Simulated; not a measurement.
Input:

Input:
```yaml
crystal:
  periodic: [false, false, false]
  atoms:
    - {symbol: Rb, position_ang: [-0.00000000, -0.00000000, -2.26731938]}
    - {symbol: I, position_ang: [0.00000000, 0.00000000, 1.58284561]}
basis:
  gaussian:
    orbitals: def2-TZVPD
hamiltonian:
  xc: {name: B97M-V}
total_charge: 1
magnetization: {spin_polarized: true, initial_magnetization: 1}
output: {forces: true}
```

Q: Predict the final energy.

A: -321.62232 Eh (B97M-V/def2-TZVPD). The basis has 92 functions.
